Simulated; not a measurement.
Values are calculated unless marked as measured or tabulated.
All-electron atom: the rutherfordium ion Rf5+ in [Rn] 5f13.

Code: a radial shooting solver on a logarithmic mesh with Libxc functionals. Model: scalar-relativistic Kohn-Sham, BLYP, spin-polarised, spherical densities, finite nucleus; open shells are filled with parallel spins first (spin-orbit coupling, left out, can overturn this in heavy ions); Fermi nuclear charge, rms radius 5.95 fm (estimated from 0.836 A^(1/3) + 0.57 fm).

Energy parts (hartree):
part                       energy
total                 -38457.1712
kinetic                48100.8692
electron-nucleus      -99777.3971
Hartree                13811.3601
exchange-correlation    -592.0034

Orbitals (lengths in bohr, moments of r in powers of bohr; r(max) is where P^2 peaks):
| orbital | occ. | eigenvalue (hartree) | <1/r> | <r> | r(max) |
|---|---|---|---|---|---|
| 1s up | 1 | -5795.977 | 156.3 | 0.01124 | 0.006353 |
| 1s down | 1 | -5795.977 | 156.3 | 0.01124 | 0.006353 |
| 2s up | 1 | -1140.759 | 36.93 | 0.04712 | 0.03947 |
| 2s down | 1 | -1140.759 | 36.93 | 0.04712 | 0.03947 |
| 2p up | 3 | -899.4253 | 28.36 | 0.04576 | 0.03521 |
| 2p down | 3 | -899.4250 | 28.36 | 0.04576 | 0.03521 |
| 3s up | 1 | -300.5619 | 13.40 | 0.1222 | 0.1129 |
| 3s down | 1 | -300.5551 | 13.40 | 0.1222 | 0.1129 |
| 3p up | 3 | -235.3437 | 11.05 | 0.1295 | 0.1190 |
| 3p down | 3 | -235.3363 | 11.05 | 0.1295 | 0.1190 |
| 3d up | 5 | -189.2588 | 10.07 | 0.1187 | 0.09803 |
| 3d down | 5 | -189.2528 | 10.07 | 0.1187 | 0.09803 |
| 4s up | 1 | -83.49287 | 5.875 | 0.2615 | 0.2503 |
| 4s down | 1 | -83.48849 | 5.875 | 0.2615 | 0.2503 |
| 4p up | 3 | -62.30777 | 4.963 | 0.2876 | 0.2739 |
| 4p down | 3 | -62.30419 | 4.963 | 0.2876 | 0.2739 |
| 4d up | 5 | -44.74460 | 4.467 | 0.2969 | 0.2764 |
| 4d down | 5 | -44.74055 | 4.467 | 0.2969 | 0.2764 |
| 4f up | 7 | -27.45053 | 4.124 | 0.2850 | 0.2349 |
| 4f down | 7 | -27.44404 | 4.124 | 0.2850 | 0.2349 |
| 5s up | 1 | -21.44501 | 2.746 | 0.5250 | 0.5050 |
| 5s down | 1 | -21.42572 | 2.747 | 0.5248 | 0.5049 |
| 5p up | 3 | -14.55668 | 2.305 | 0.5991 | 0.5693 |
| 5p down | 3 | -14.53268 | 2.306 | 0.5990 | 0.5692 |
| 5d up | 5 | -8.40812 | 1.948 | 0.6861 | 0.6312 |
| 5d down | 5 | -8.38177 | 1.949 | 0.6860 | 0.6310 |
| 5f up | 7 | -2.77394 | 1.446 | 0.9052 | 0.7365 |
| 5f down | 6 | -2.74922 | 1.444 | 0.9070 | 0.7365 |
| 6s up | 1 | -4.92268 | 1.194 | 1.122 | 1.039 |
| 6s down | 1 | -4.90308 | 1.192 | 1.123 | 1.039 |
| 6p up | 3 | -3.22514 | 0.9348 | 1.387 | 1.256 |
| 6p down | 3 | -3.21193 | 0.9325 | 1.389 | 1.257 |

The highest occupied level is 5f down at -74.810 eV. The density falls to 0.001 e/bohr^3 at r = 2.94 bohr.

The calculation behind this took 0.37 s (wall time) on one thread (processor not recorded).
